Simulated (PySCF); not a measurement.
**NMR parameters of In(NCMe)H3**

In(NCMe)H3, C2H6InN.

Bonds: In1-N2 2.430 Å, N2-C3 1.153 Å, C3-C4 1.448 Å. In1 carries H8, H9, H10; C4 carries H5, H6, H7.

GIAO calculations in PySCF 2.14 on the PBE0-D3(BJ)/def2-SVP structure: isolated species, scalar relativity only through the core potential, equivalent atoms averaged; basis pcSseg-1 (def2-TZVP on In).

Q: Give the isotropic shieldings (ppm) with KT2, PBE0.

A: 
```tsv
atoms	environment	KT2	PBE0
N2	nitrogen bonded to C, In	21.8	4.1
C3	carbon bonded to C, N	70.0	60.1
C4	carbon bonded to C, 3 H	181.3	183.0
H8/H9/H10	hydrogen on a In bonded to N	25.86	26.20
H5/H6/H7	hydrogen on a carbon bonded to C	29.11	29.21
HOMO–LUMO gap (eV)	–	4.64	6.79
```

Q: And the chemical shifts, against references computed in the same way?

A: 
```tsv
atoms	nucleus, reference	KT2	PBE0
N2	15N, NH3	242.5	261.5
C3	13C, TMS	113.2	124.3
C4	13C, TMS	1.9	1.4
H8/H9/H10	1H, TMS	5.32	5.07
H5/H6/H7	1H, TMS	2.07	2.06
```

Q: Which part of the shielding of N2 depends on the functional?

A: Diamagnetic: KT2 335, PBE0 336 ppm; paramagnetic: KT2 -313, PBE0 -332 ppm. The diamagnetic part, set mainly by inner electrons, hardly moves; the paramagnetic part goes with low-lying magnetically allowed excitations and carries the spread.

In is described by an effective core potential, so it has no shielding of its own here; spin–orbit effects on the atoms bonded to it, which can be large, are absent, and the values of these neighbours are rough. Experimental scales use liquid or dissolved standards, which lie at an offset from isolated NH3 (liquid NH3: subtract about 20 ppm). Unscaled 15N shifts of sp2 nitrogen come out 20 to 40 ppm too high even then.

Wall times with 10 atoms in the input: PBE0/pcSseg-1 In:def2-TZVP NMR shielding, 8.8 s; KT2/pcSseg-1 In:def2-TZVP NMR shielding, 13 s. They ran on one thread (processor not recorded). This isn't a like-for-like benchmark.
